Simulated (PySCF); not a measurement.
Intended: C₄H₉O (SMILES CCCC[O]), doublet, geometry from GFN2-xTB, MP2/STO-3G run with PySCF.

The PySCF input:
```python
from pyscf import gto, scf, mp

mol = gto.Mole()
mol.atom = '''
C     2.34449256   -0.09813638   -0.00073337
C     0.88937594   -0.48778015   -0.21704361
C    -0.04543918    0.71839659   -0.09204646
C    -1.50354472    0.27416734   -0.25316904
O    -2.00858632   -0.48751152    0.68447693
H     2.65776752    0.64052160   -0.73593568
H     2.48402591    0.32489821    0.99135532
H     2.98696168   -0.97020344   -0.09670548
Hh     0.58443175   -1.23051715    0.52249205
H     0.77427526   -0.93476375   -1.20784599
H     0.08186284    1.16614618    0.89499254
H     0.19852652    1.46432205   -0.85103369
H    -2.14713345    1.18699457   -0.35187235
H    -1.66133505   -0.18719037   -1.26330719
'''
mol.basis = 'sto-3g'
mol.charge = 0
mol.spin = 1
mol.verbose = 4
mol.build()

mf = scf.UHF(mol)
mf.kernel()

pt = mp.MP2(mf)
pt.kernel()
print('E(MP2) = %.10f' % pt.e_tot)
mf.analyze()
```

Output, abridged:

```
Traceback (most recent call last):
  File "input.py", line 24, in <module>
  File "site-packages/pyscf/gto/mole.py", line 2558, in build
  File "site-packages/pyscf/gto/mole.py", line 394, in format_atom
  File "site-packages/pyscf/gto/mole.py", line 394, in <listcomp>
  File "site-packages/pyscf/gto/mole.py", line 373, in str2atm
  File "site-packages/pyscf/data/elements.py", line 1218, in _atom_symbol
RuntimeError: Unsupported atom symbol HH
```

Problem. Diagnose this run.

Solution. The element symbol of atom 9 was typed as Hh. The program stops before any SCF cycle: `RuntimeError: Unsupported atom symbol HH`. Mend: type H.
```diff
 mol.atom = '''
-C     2.34449256   -0.09813638   -0.00073337
-C     0.88937594   -0.48778015   -0.21704361
-C    -0.04543918    0.71839659   -0.09204646
-C    -1.50354472    0.27416734   -0.25316904
-O    -2.00858632   -0.48751152    0.68447693
-H     2.65776752    0.64052160   -0.73593568
-H     2.48402591    0.32489821    0.99135532
-H     2.98696168   -0.97020344   -0.09670548
-Hh     0.58443175   -1.23051715    0.52249205
-H     0.77427526   -0.93476375   -1.20784599
-H     0.08186284    1.16614618    0.89499254
-H     0.19852652    1.46432205   -0.85103369
-H    -2.14713345    1.18699457   -0.35187235
-H    -1.66133505   -0.18719037   -1.26330719
+    C     2.344493   -0.098136   -0.000733
+    C     0.889376   -0.487780   -0.217044
+    C    -0.045439    0.718397   -0.092046
+    C    -1.503545    0.274167   -0.253169
+    O    -2.008586   -0.487512    0.684477
+    H     2.657768    0.640522   -0.735936
+    H     2.484026    0.324898    0.991355
+    H     2.986962   -0.970203   -0.096705
+    H     0.584432   -1.230517    0.522492
+    H     0.774275   -0.934764   -1.207846
+    H     0.081863    1.166146    0.894993
+    H     0.198527    1.464322   -0.851034
+    H    -2.147133    1.186995   -0.351872
+    H    -1.661335   -0.187190   -1.263307
 '''
```
The mended run converges to -228.90440 Eh.
